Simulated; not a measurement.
Reactions of CHClGaN, SMILES `N#[C][GaH][Cl]`.

Calculated with an electronic-structure code (gas phase, PBE0-D4/def2-TZVP geometries, no zero-point term in ΔE). CBS: MP2 limit from def2 TZ/QZ plus the TZ coupled-cluster correction, frozen cores. This one scheme is used for every species. DFT in def2-TZVPP. B3LYP here is the variant with VWN-RPA as its local correlation; programs differ in this. For Br, Ga outer-core shells are correlated without core-valence functions, which leaves a few kJ/mol of doubt a bond. Scalar relativity is left out up to krypton. One conformer a species, not always the lowest.

| reaction | CCSD(T)/CBS(def2) (eV) |
| --- | --- |
| `N#[C][GaH][Cl]` + HCl → `[Cl][GaH][Cl]` + `C#N` | ? |
| `N#[C][GaH][Cl]` + `C=CC` → `C=C[CH2][GaH][Cl]` + `C#N` | 0.43 |
| `N#[C][GaH][Cl]` + `C#C` → `C#[C][GaH][Cl]` + `C#N` | 0.00 |
| `N#[C][GaH][Cl]` + HBr → `[Cl][GaH][Br]` + `C#N` | -0.94 |
| `N#[C][GaH][Cl]` + H₂ → `C#N` + `[Cl][GaH2]` | ? |
| `N#[C][GaH][Cl]` + H–F → `[F][GaH][Cl]` + `C#N` | -0.46 |
| `N#[C][GaH][Cl]` + `O[SiH3]` → `N#CO[SiH3]` + `[Cl][GaH2]` | 1.33 |

Q: Fill in the missing values. (Estimate.)

A: The calculation gave: `N#[C][GaH][Cl]` + HCl → `[Cl][GaH][Cl]` + `C#N`: -0.82 eV; `N#[C][GaH][Cl]` + H₂ → `C#N` + `[Cl][GaH2]`: +0.23 eV.

Largest T1 diagnostic: 0.014, for `C#N`.

Wall-clock times of runs on species here (2 to 11 atoms): PBE0-D4/def2-TZVPP single point (16 runs), 0.05 to 4.7 s each; PBE0-D4/def2-TZVP vibrational analysis (16 runs), 0.15 s to 3.9 min each. They ran on 2 to 4 threads of various AMD EPYC and Arm Neoverse processors (where recorded). Some hosts were shared, and the program was a development build.
